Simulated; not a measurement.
C10H15F3Hf⁺, that is HfCp*F3 with one electron fewer. The state is a doublet with charge 1. Geometry r2SCAN-D4/def2-SVP, that of the neutral singlet; atoms count from 1.

```xyz
29

Hf   -0.791   -1.558   -0.491
C     2.615   -0.767   -0.328
C     1.258   -0.182   -0.083
C     0.471    0.510   -1.061
C     0.872    0.757   -2.485
C    -0.745    0.939   -0.435
C    -1.836    1.725   -1.093
C    -0.717    0.493    0.924
C    -1.776    0.701    1.964
C     0.522   -0.196    1.143
C     0.941   -0.808    2.444
H     3.385    0.023   -0.346
H     2.658   -1.300   -1.290
H     2.897   -1.485    0.456
H    -0.003    0.884   -3.140
H     1.476   -0.071   -2.887
H     1.479    1.675   -2.571
H    -2.805    1.570   -0.599
H    -1.615    2.806   -1.061
H    -1.962    1.442   -2.148
H    -2.743    0.971    1.516
H    -1.496    1.516    2.655
H    -1.929   -0.205    2.572
H     0.110   -1.355    2.918
H     1.275   -0.031    3.155
H     1.773   -1.515    2.315
F    -2.319   -1.279   -1.644
F    -1.422   -2.543    1.051
F     0.427   -2.715   -1.450
```

In the def2 sets Hf takes a core potential; there is no spin–orbit coupling.

Question: Estimate the Mulliken populations from the PBE0/def2-SVP orbitals of the program.

Answer: 
| atom | charge (e) | spin (α − β) | d electrons |
| --- | --- | --- | --- |
| Hf1 | 1.41 | 0.06 | 1.86 |
| C2 | 0.07 | 0.00 | – |
| C3 | -0.25 | -0.06 | – |
| C4 | -0.27 | 0.49 | – |
| C5 | 0.06 | -0.03 | – |
| C6 | -0.25 | -0.16 | – |
| C7 | 0.07 | 0.01 | – |
| C8 | -0.26 | 0.35 | – |
| C9 | 0.06 | -0.02 | – |
| C10 | -0.25 | 0.19 | – |
| C11 | 0.06 | -0.01 | – |
| H12 | 0.10 | 0.00 | – |
| H13 | 0.10 | 0.00 | – |
| H14 | 0.08 | 0.00 | – |
| H15 | 0.10 | 0.01 | – |
| H16 | 0.11 | 0.01 | – |
| H17 | 0.13 | 0.04 | – |
| H18 | 0.08 | 0.00 | – |
| H19 | 0.10 | 0.00 | – |
| H20 | 0.09 | 0.00 | – |
| H21 | 0.09 | 0.00 | – |
| H22 | 0.12 | 0.03 | – |
| H23 | 0.11 | 0.01 | – |
| H24 | 0.11 | 0.01 | – |
| H25 | 0.11 | 0.02 | – |
| H26 | 0.09 | 0.00 | – |
| F27 | -0.33 | 0.00 | – |
| F28 | -0.33 | 0.02 | – |
| F29 | -0.33 | 0.01 | – |
Mulliken values and Mayer orders depend strongly on the basis.

Question: Where does the spin sit?

Answer: Summed by element: Hf 0.06, C 0.76, H 0.15, F 0.03, of 1 unpaired in all. Largest on single atoms: C4 0.49, C8 0.35, C10 0.19.

Question: And the Mayer bond orders between bonded heavy atoms (over 0.3)?

Answer: Hf1–F27 1.10 (1.93 Å); Hf1–F28 1.09 (1.94 Å); Hf1–F29 1.10 (1.93 Å); C2–C3 1.12 (1.50 Å); C3–C4 1.08 (1.43 Å); C3–C10 1.36 (1.43 Å); C4–C5 1.14 (1.50 Å); C4–C6 1.14 (1.43 Å); C6–C7 1.11 (1.50 Å); C6–C8 1.29 (1.43 Å); C8–C9 1.13 (1.50 Å); C8–C10 1.03 (1.43 Å); C10–C11 1.12 (1.50 Å).
